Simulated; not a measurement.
`O=CBCl` + `C[SeH]` → `C[Se]BCl` + `C=O` at 600 K and 1 bar (ligand exchange at a B–C bond).

Computed with an electronic-structure code on PBE0-D4/def2-TZVP structures; ΔE is electronic, products minus reactants. CCSD(T)/CBS adds triple-zeta CCSD(T) − MP2 to the extrapolated MP2 energy (def2 sets, frozen cores). This one scheme is used for every species. For Se outer-core shells are correlated without core-valence functions, which leaves a few kJ/mol of doubt a bond. Scalar relativity is left out up to krypton. Each species was taken in one conformer, which may not be the lowest.

```
   species  CCSD(T)/CBS energy (Eh)  H − E (kJ/mol)  S (J/(mol·K))
  `O=CBCl`               -598.99716           122.9          359.3
  `C[SeH]`              -2441.15625           149.5          312.9
`C[Se]BCl`              -2925.79549           185.9          408.6
     `C=O`               -114.39408            92.5          246.7
```

H − E and S are ideal-gas, rigid-rotor, harmonic terms from PBE0-D4/def2-TZVP, for one conformer and one mirror image of each species. 1 Eh = 2625.50 kJ/mol, R = 8.31446 J/(mol·K).

Task: By hand: ΔE, ΔH, ΔS and ΔG.

Result: ΔE = (-2925.79549) + (-114.39408) − (-598.99716) − (-2441.15625) = -0.03616 Eh = -94.9 kJ/mol. Δ(H − E) = 185.9 + 92.5 − 122.9 − 149.5 = 6.0, so ΔH = -88.9 kJ/mol. ΔS = 408.6 + 246.7 − 359.3 − 312.9 = -16.9 J/(mol·K). ΔG = -88.9 − 600 × (-16.9)/1000 = -78.8 kJ/mol.

Task: By hand: the equilibrium constant, and the temperature at which ΔG would vanish if ΔH and ΔS stayed fixed.

Result: log₁₀ K = −ΔG/(RT ln 10) = 6.9. ΔG = 0 at ΔH/ΔS = 5260 K, far beyond where these terms or the molecules hold.

ΔH outweighs TΔS. A doubt of 5 kJ/mol in ΔE shifts log₁₀ K by 0.4 here. Other conformers and mirror images would add mixing entropy, several J/(mol·K) or more a flexible species. Modes under 60 cm⁻¹, often nearly free rotors, make the harmonic entropy too high. These are equilibria of isolated gas molecules and say nothing of rates. Largest T1 diagnostic: 0.016 (customary marks: 0.02 for closed shells, 0.045 for open ones).

Wall times of runs on species here (4 to 8 atoms): PBE0-D4/def2-TZVP relaxation (4 runs), 4.1 to 76 s each; PBE0-D4/def2-TZVP vibrational analysis (4 runs), 4 to 91 s each. They ran on 2 to 4 threads of Arm Neoverse V1 or Intel Xeon Platinum 8375C (where recorded). Some hosts were shared, so the times are rough. The program was a development build.
